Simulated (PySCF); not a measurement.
# A survey of 17O NMR shifts

PySCF calculation with NMR shieldings at PBE0/pcSseg-1/GIAO and geometry from GFN2-xTB; in vacuum, rapidly exchanging positions averaged, single conformer, non-relativistic.

Shieldings were converted by a linear fit to measured shifts: 17O: δ = 266.70 − 0.911σ (rms 10.7 ppm, 155 shifts, 12.2 ppm with the 3 outliers that the fit left out vs liquid water, solution or neat liquid). A few per cent of atoms miss by over 2 rms, more outside the fitted compound classes.

**Question.** Give the 17O shifts of `CCC(=O)O`, `Cc1ccc2c(c1)[S@@](=O)CC2`, `CC(=O)O[SiH2]O[SiH3]`.

**Answer.** 
```
                                      compound                 environment  δ (ppm)
             [CH3:1][CH2:2][C:3](=[O:4])[OH:5]         O4: carbonyl oxygen    358.9
             [CH3:1][CH2:2][C:3](=[O:4])[OH:5]    O5: acid hydroxyl oxygen    151.2
                      Cc1ccc2c(c1)[S@@](=O)CC2                  S=O oxygen     40.7
[CH3:1][C:2](=[O:3])[O:4][SiH2:5][O:6][SiH3:7]         O3: carbonyl oxygen    393.0
[CH3:1][C:2](=[O:3])[O:4][SiH2:5][O:6][SiH3:7]  O4: oxygen bonded to C, Si    161.7
[CH3:1][C:2](=[O:3])[O:4][SiH2:5][O:6][SiH3:7]   O6: oxygen bonded to 2 Si    -15.2
```

**Question.** Match the shifts 391.0, 238.5, 99.0, 16.5 ppm to `CC(C)Oc1ccnnc1`, `CC#CC[Si@H](N)OCC`, `CC(C)CCS(=O)(=O)Cl`, `C=NC(=O)[C@@H]([SiH3])C(C)C`.

**Answer.** 391.0: C=NC(=O)[C@@H]([SiH3])C(C)C (amide-type carbonyl oxygen); 238.5: CC(C)CCS(=O)(=O)Cl (S=O oxygen); 99.0: CC(C)Oc1ccnnc1 (ether oxygen); 16.5: CC#CC[Si@H](N)OCC (oxygen bonded to C, Si).

In solution the two oxygens of a carboxylic acid give one averaged line by proton exchange, and hydrogen bonding shields acid and N–H amide carbonyl oxygens by tens of ppm; neither is in these numbers.

Run times: 7 timed runs behind this (PBE0/pcSseg-1 NMR shielding; inputs of 11 to 22 atoms) took 12 to 94 s of wall time each (median 51 s), on one thread of various Arm Neoverse and Intel Xeon processors (where recorded). Some hosts were shared with other jobs.
